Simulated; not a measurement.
Values are calculated unless marked as measured or tabulated.
All-electron atom: neutral flerovium in [Rn] 5f14 6d10 7s2 7p1 6f1 (a chosen configuration; the ground configuration is not known). Code: a radial shooting solver on a logarithmic mesh with Libxc functionals. Model: scalar-relativistic Kohn-Sham, PBE, spin-polarised, spherical densities, finite nucleus; open shells are filled with parallel spins first (spin-orbit coupling, left out, can overturn this in heavy ions); Fermi nuclear charge, rms radius 6.1 fm (estimated from 0.836 A^(1/3) + 0.57 fm).

Local quantities along the radius. ELF = 1/(1 + alpha^2) is the electron localisation function; alpha = (tau - tau_W)/tau_unif compares the Pauli kinetic energy density with that of the uniform gas (summed over spins); r v_xc is r times the local exchange-correlation potential of spin up (hartree bohr). tau is taken from the large components.

r (bohr)     ELF    alpha   r v_xc
0.0007646  1.000  0.01396  -0.2003
0.001105   1.000  0.01938  -0.2342
0.001609   0.999  0.02907  -0.2781
0.002325   0.998  0.04741  -0.3291
0.003359   0.992  0.08743  -0.3840
0.004853   0.966   0.1881  -0.4356
0.007011   0.820   0.4686  -0.4751
0.01021    0.444    1.119  -0.5016
0.01475    0.355    1.348  -0.5529
0.02132    0.635   0.7574  -0.7181
0.0308     0.751   0.5766  -0.8586
0.0445     0.463    1.076  -0.8814
0.06481    0.440    1.129  -0.9981
0.09365    0.693   0.6651   -1.240
0.1353     0.365    1.319   -1.183
0.1955     0.623   0.7785   -1.460
0.2825     0.544   0.9151   -1.434
0.4114     0.429    1.154   -1.371
0.5944     0.612   0.7966   -1.532
0.8588     0.434    1.141   -1.351
1.241      0.567   0.8741   -1.297
1.793      0.511   0.9781   -1.137
2.59       0.383    1.269  -0.9084
3.773      0.214    1.918  -0.6269
5.451      0.027    5.967  -0.4620
7.876      0.001    36.74  -0.3511
11.38      0.010    9.883  -0.5504
16.44      0.032    5.516  -0.8431
23.95      0.007    11.67  -0.5015
34.6       0.000    85.53  -0.2691

On this mesh the ELF has minima near r = 0.012, 0.053, 0.14, 0.34, 0.86 bohr, which separate the shells, and maxima near 0.031 (0.75), 0.094 (0.69), 0.23 (0.70), 0.49 (0.64), 1.2 (0.57).

Cost: the calculation behind this took 0.5 s of wall time on one thread (processor not recorded).
